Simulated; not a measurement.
Values are calculated unless marked as measured or tabulated.
Rf II, configuration [Rn] 5f14 6d1 7s2.

Code: a radial shooting solver on a logarithmic mesh with Libxc functionals. Model: scalar-relativistic Kohn-Sham, PBE, spin-polarised, spherical densities, finite nucleus; open shells are filled with parallel spins first (spin-orbit coupling, left out, can overturn this in heavy ions); Fermi nuclear charge, rms radius 5.95 fm (estimated from 0.836 A^(1/3) + 0.57 fm).

Energy parts (eV):
| part | energy |
|---|---|
| total | -1046568.65 |
| kinetic | 1308934.17 |
| electron-nucleus | -2720359.91 |
| Hartree | 380975.78 |
| exchange-correlation | -16118.69 |

Orbitals (lengths in bohr, moments of r in powers of bohr):
orbital,occ.,eigenvalue (eV),<1/r>
1s down,1,-157653.7,156.3
1s up,1,-157653.7,156.3
2s up,1,-30987.52,36.92
2s down,1,-30987.51,36.93
2p up,3,-24420.44,28.35
2p down,3,-24420.42,28.35
3s up,1,-8126.493,13.40
3s down,1,-8126.491,13.40
3p up,3,-6351.710,11.05
3p down,3,-6351.708,11.05
3d up,5,-5097.754,10.07
3d down,5,-5097.746,10.07
4s up,1,-2220.560,5.874
4s down,1,-2220.550,5.874
4p up,3,-1644.059,4.963
4p down,3,-1644.049,4.963
4d up,5,-1166.070,4.467
4d down,5,-1166.059,4.467
4f up,7,-695.3959,4.123
4f down,7,-695.3860,4.123
5s up,1,-532.0190,2.743
5s down,1,-531.9943,2.743
5p up,3,-344.8792,2.302
5p down,3,-344.8609,2.302
5d up,5,-177.9128,1.942
5d down,5,-177.8962,1.942
6s up,1,-85.6586,1.171
6s down,1,-85.4754,1.173
6p up,3,-41.9103,0.8899
6p down,3,-41.5124,0.8932
5f up,7,-25.9531,1.406
5f down,7,-25.8503,1.410
7s up,1,-12.7186,0.4150
7s down,1,-12.1672,0.4107
6d up,1,-9.6605,0.5237
6d down,0,-9.0694,0.5215

The highest occupied level is 6d up at -9.660 eV. The electron density at the nucleus is 1.951e+07 e/bohr^3 (large components only). Spin moment in Bohr magnetons: 1. For comparison, the ionisation energy in NIST's Atomic Spectra Database is 14.35 eV (theoretical). In exact Kohn-Sham theory the highest level is minus the ionisation energy, but local and semilocal functionals leave it too shallow, through self-interaction and a potential that decays too fast; potentials with the right tail come closer. The density falls to 0.001 e/bohr^3 at r = 4.56 bohr.

The run behind this took 0.41 s of wall time on one thread (processor not recorded).
